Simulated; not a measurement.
Neutral aluminium, configuration [Ne] 3s2 3d1 (not the ground configuration). Method: scalar-relativistic Kohn-Sham, PBE, spin-polarised, spherical densities, finite nucleus; open shells are filled with parallel spins first; Fermi nuclear charge, rms radius 3.061 fm; computed with a radial shooting solver on a logarithmic mesh with Libxc functionals.

Unscreened Slater integrals over Kohn-Sham orbitals (eV). They are taken over the spin-up orbitals.

integral,value
"F0(3d,3d)",2.9492
"F2(3d,3d)",1.4101
"F4(3d,3d)",0.89129
"F0(3d,3s)",4.0117
"G2(3d,3s)",0.55558
"F0(3d,2p)",4.1184
"F2(3d,2p)",0.11828
"G1(3d,2p)",0.027748
"G3(3d,2p)",0.015285
"F0(3d,2s)",4.1186
"G2(3d,2s)",0.018170
"F0(3s,3s)",10.184
"F0(3s,2p)",13.564
"G1(3s,2p)",0.87093
"F0(3s,2s)",13.513
"G0(3s,2s)",0.68578
"F0(2p,2p)",41.658
"F2(2p,2p)",18.969
"F0(2p,2s)",40.315
"G1(2p,2s)",24.149
"F0(2s,2s)",39.498

Derived for the open shells (J is the average intra-shell exchange parameter used in DFT+U). 3d: Racah B = F2/49 - 5 F4/441 = 0.01867 eV, C = 35 F4/441 = 0.07074 eV, C/B = 3.79, F4/F2 = 0.632, J = (F2 + F4)/14 = 0.1644 eV.

Time and hardware: the calculation behind this took 0.16 s on one thread (processor not recorded).
